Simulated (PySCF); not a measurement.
Species: C3H10SSi.
Bonds: C1–S2, S2–C3, C3–C4, C4–Si5. Hydrogens: H6, H7, H8 on C1; H9, H10 on C3; H11, H12 on C4; H13, H14, H15 on Si5.

Method: PBE0-D3(BJ)/def2-SVP geometry optimisation, gas phase in PySCF 2.14.0; density fitting, grid level 1; the optimiser is geomeTRIC in internal coordinates, started from a GFN2-xTB structure with every atom displaced at random (about 0.01 Å).

Step 0: E = -21967.9024 eV
```
atom  x, y, z in Å  |  force x, y, z in eV/Å
C1     -2.6951   -0.1433   -0.0440    0.032   0.788   0.437
S2     -1.7696   -1.1383    1.1138    0.291  -0.242   0.115
C3     -0.1319   -1.0631    0.3235    0.536   0.543   1.631
C4      0.5957    0.2913    0.4662   -1.153  -0.490  -0.131
Si5     2.3083    0.2943   -0.2961   -0.579   0.250   0.457
H6     -2.3696    0.9148   -0.0235   -0.057  -0.171  -0.056
H7     -3.7399   -0.1631    0.2777   -0.211  -0.072  -0.038
H8     -2.6073   -0.5245   -1.0541   -0.057  -0.247  -0.572
H9      0.4570   -1.8310    0.8610   -0.150  -0.074  -0.268
H10    -0.2410   -1.3490   -0.7027   -0.030  -0.406  -1.065
H11    -0.0560    1.0502   -0.0072    0.331   0.142  -0.048
H12     0.6159    0.5544    1.5341    0.193   0.046   0.072
H13     2.1878   -0.0204   -1.7190    0.093  -0.170  -0.627
H14     2.8565    1.6433   -0.1142    0.394   0.424  -0.029
H15     3.1344   -0.7026    0.3994    0.368  -0.322   0.123
```

Step 1: E = -21968.0099 eV
```
atom  x, y, z in Å  |  force x, y, z in eV/Å
C1     -2.7144   -0.1216   -0.0324    0.054  -0.167  -0.128
S2     -1.7826   -1.1840    1.0908   -0.017   0.040   0.059
C3     -0.1258   -1.0800    0.3534   -0.119  -0.097  -0.422
C4      0.5522    0.2764    0.4655    0.042   0.029   0.120
Si5     2.2922    0.3219   -0.2723   -0.005  -0.103  -0.057
H6     -2.3668    0.9192   -0.0069    0.020   0.088   0.017
H7     -3.7611   -0.1455    0.2992   -0.015  -0.005   0.021
H8     -2.6668   -0.5011   -1.0685   -0.016   0.048   0.090
H9      0.4515   -1.8596    0.8735    0.025  -0.013   0.033
H10    -0.2067   -1.4048   -0.7082    0.069   0.082   0.272
H11    -0.0435    1.0495   -0.0450   -0.033   0.048  -0.040
H12     0.5989    0.5780    1.5259    0.023   0.013  -0.010
H13     2.2266   -0.0128   -1.7304    0.015   0.008   0.004
H14     2.9225    1.6682   -0.1237   -0.042   0.028   0.028
H15     3.1691   -0.6908    0.3944   -0.002   0.001   0.013
```

Problem. Estimate the geometry and energy of step 2. (The exact step hangs on the optimiser's Hessian estimate; all steps are aligned on step 1, rigid shifts and turns removed.)

Solution. E = -21968.0140 eV, largest force 0.076 eV/Å
```
atom  x, y, z in Å  |  force x, y, z in eV/Å
C1     -2.7161   -0.1257   -0.0305    0.007  -0.017  -0.007
S2     -1.7790   -1.1797    1.0937    0.010   0.012   0.000
C3     -0.1279   -1.0754    0.3437   -0.028  -0.038  -0.060
C4      0.5528    0.2804    0.4604   -0.014   0.024   0.027
Si5     2.2935    0.3137   -0.2728    0.011  -0.025  -0.021
H6     -2.3731    0.9197   -0.0055   -0.008   0.000   0.004
H7     -3.7611   -0.1539    0.3083   -0.005   0.007   0.000
H8     -2.6737   -0.5038   -1.0641   -0.001   0.005   0.008
H9      0.4521   -1.8530    0.8663    0.009   0.001   0.008
H10    -0.2031   -1.3989   -0.7103    0.006   0.017   0.039
H11    -0.0392    1.0577   -0.0527    0.006  -0.001  -0.006
H12     0.6020    0.5830    1.5202    0.013  -0.001  -0.008
H13     2.2407   -0.0163   -1.7321    0.007   0.002   0.004
H14     2.9128    1.6643   -0.1114   -0.010   0.009   0.008
H15     3.1647   -0.6989    0.4020   -0.004   0.003   0.004
```

The energy changes by -0.0041 eV. The first-order estimate −F·Δx gives -0.0070 eV and the mean of the old and new forces, exact on a quadratic surface, -0.0041 eV. The step makes an angle of 74° with the force vector and moves no atom by more than 0.016 Å.

What follows is the cost of the whole optimisation. The run took 40 s of wall time on Intel Xeon Platinum 8488C, one thread (shared host), and the process peaked at 0.50 GiB of memory.
